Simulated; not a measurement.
Reactions of C₃H₈Mg, SMILES `C[CH2][Mg][CH3]`.

Gas-phase electronic energies from the program, PBE0-D4/def2-TZVP geometries. CCSD(T)/CBS adds triple-zeta CCSD(T) − MP2 to the extrapolated MP2 energy (def2 sets, frozen cores). This one scheme is used for every species. def2 core potentials past Kr. For Br, I, Mg, Sb, Se outer-core shells are correlated without core-valence functions, which leaves a few kJ/mol of doubt a bond. Scalar relativity is left out up to krypton. Each species was taken in one conformer, which may not be the lowest. Close contacts that the SMILES don't draw, and that count in the energies: Br···B 2.28 Å in `BC(F)Br`; S···B 2.13 Å in `BC(C)=S`; S···B 2.24 Å in `CBC(C)=S`.

| reaction | HF/CBS(def2) (eV) |
| --- | --- |
| `C[CH2][Mg][CH3]` + `BC(F)Br` → `[CH3][Mg][Br]` + `BC(F)CC` | -3.21 |
| `C[CH2][Mg][CH3]` + `FB(Cl)[SeH]` → `C[CH2][Mg][F]` + `CB(Cl)[SeH]` | -0.88 |
| `C[CH2][Mg][CH3]` + `OC(Cl)I` → `COC(Cl)I` + `[CH3][Mg][CH3]` | 0.17 |
| `C[CH2][Mg][CH3]` + `N=[CH][AlH][NH2]` → `C[CH2][Mg][NH2]` + `[CH3][AlH][CH]=N` | 0.26 |
| `C[CH2][Mg][CH3]` + silanol → `[CH3][Mg][O][SiH3]` + ethane | -2.29 |
| `C[CH2][Mg][CH3]` + `BC(C)=S` → `CBC(C)=S` + `C[CH2][MgH]` | -0.26 |
| `C[CH2][Mg][CH3]` + `NBN` → `CCNBN` + `[CH3][MgH]` | 0.20 |
| `C[CH2][Mg][CH3]` + `[SH][SbH2]` → `C[S][SbH2]` + `[CH3][Mg][CH3]` | -0.05 |
| `C[CH2][Mg][CH3]` + `C=CCCCCC` → `C[CH2][Mg][CH2]C` + `C=CCCCC` | 0.20 |
| `C[CH2][Mg][CH3]` + `C[Si](O)([SiH3])Cl` → `C[CH2][Mg][Cl]` + `C[Si](C)(O)[SiH3]` | -1.33 |

(1) Give the CCSD(T)/CBS values in the same order. (An estimate is asked.)

Largest T1 diagnostic: 0.019, for `BC(C)=S`.

Results:

(1) The calculation gave: -2.56, -0.90, 0.24, 0.28, -2.09, -0.06, 0.41, -0.10, 0.25, -1.14 eV.

Wall-clock times of runs on species here (5 to 21 atoms): PBE0-D4/def2-TZVP relaxation (30 runs), 2.3 to 77 s each on 2 to 4 threads, plus one NVIDIA H100 GPU for 4 of the runs; PBE0-D4/def2-TZVP vibrational analysis (24 runs), 11 s to 3.6 min each on 2 to 4 threads, plus one NVIDIA H100 GPU for one of the runs. They ran on various AMD EPYC, Arm Neoverse and Intel Xeon processors (where recorded). Some hosts and some GPUs were shared with other jobs. The program was a development build.
